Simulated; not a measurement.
Consider the ligand exchange at the Si–O bond: `O[SiH2]OC(O)F` + HI → `O[SiH2]I` + `OC(O)F`.

Calculated with an electronic-structure code (gas phase, PBE0-D4/def2-TZVP geometries, no zero-point term in ΔE). CBS: MP2 limit from def2 TZ/QZ plus the TZ coupled-cluster correction, frozen cores. DFT in def2-TZVPP. def2 core potentials past Kr. For I outer-core shells are correlated without core-valence functions, which leaves a few kJ/mol of doubt a bond. Each species was taken in one conformer, which may not be the lowest.

```json
{"level": "PBE0-D4", "ΔE (kJ/mol)": "11.1", "difference from CCSD(T)/CBS": "-8.6"}
{"level": "ωB97X-V", "ΔE (kJ/mol)": "24.2", "difference from CCSD(T)/CBS": "4.5"}
{"level": "ωB97M-V", "ΔE (kJ/mol)": "24.4", "difference from CCSD(T)/CBS": "4.7"}
{"level": "PBE", "ΔE (kJ/mol)": "8.6", "difference from CCSD(T)/CBS": "-11.1"}
{"level": "PBE0", "ΔE (kJ/mol)": "9.6", "difference from CCSD(T)/CBS": "-10.1"}
{"level": "MP2/def2-TZVPP", "ΔE (kJ/mol)": "20.4", "difference from CCSD(T)/CBS": "0.7"}
{"level": "CCSD/def2-TZVPP", "ΔE (kJ/mol)": "28.6", "difference from CCSD(T)/CBS": "8.9"}
{"level": "HF/def2-QZVPP", "ΔE (kJ/mol)": "28.6", "difference from CCSD(T)/CBS": "8.9"}
{"level": "MP2/CBS(def2)", "ΔE (kJ/mol)": "12.3", "difference from CCSD(T)/CBS": "-7.4"}
{"level": "CCSD/CBS(def2)", "ΔE (kJ/mol)": "20.5", "difference from CCSD(T)/CBS": "0.8"}
{"level": "CCSD(T)/CBS", "ΔE (kJ/mol)": "19.7", "difference from CCSD(T)/CBS": "0"}
```

Largest T1 diagnostic among the species: 0.012.

CCSD(T)/CBS has its own doubt, a few kJ/mol and more with outer-core shells, so smaller differences from it don't rank the levels.

Wall times of runs on species here (2 to 11 atoms): CCSD(T)/def2-QZVPP single point, 2.6 s on 2 threads; B97M-V/def2-TZVPP single point (3 runs), 0.9 to 24 s each on 2 threads; MP2/def2-QZVPP single point (3 runs), 12 to 28 s each on 2 to 4 threads; CCSD(T)/def2-TZVPP single point (4 runs), 0.8 s to 5.9 min each on 2 to 4 threads. They ran on AMD EPYC or Arm Neoverse V1 (where recorded). Some hosts were shared, and the program was a development build.
